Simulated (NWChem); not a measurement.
System: BNH5F; SMILES of its parts BF.N

```xyz
8

B     -0.6615     0.2902     0.0000
H     -1.3032     0.2089     1.0284
H     -1.3024     0.2086    -1.0289
F      0.3334     1.2665     0.0002
N      0.2349    -1.1518     0.0007
H      0.8357    -1.1945    -0.8242
H     -0.3705    -1.9734     0.0027
H      0.8378    -1.1921     0.8242
```
Atoms are numbered in this order, from 1.

Results from NWChem. Pople sets run with spherical d functions. Coordinates come from a B3LYP/6-31G* (spherical d) optimisation. Core excitations by TDA in a window of 1s orbitals, non-relativistic and unshifted: absolute energies depend strongly on the exact-exchange share.

Question: Estimate the computed values for N K edge, BHandHLYP/6-311G**. Quantities: first 1s excitation (eV); dipole oscillator strength of the first; first state with f > 0.002 (eV); dipole oscillator strength of that state.

Answer: 
```yaml
first 1s excitation (eV): 400.8
dipole_oscillator_strength_of_the_first: 0.0141
first state with f > 0.002 (eV): 400.8
dipole_oscillator_strength_of_that_state: 0.0141
```
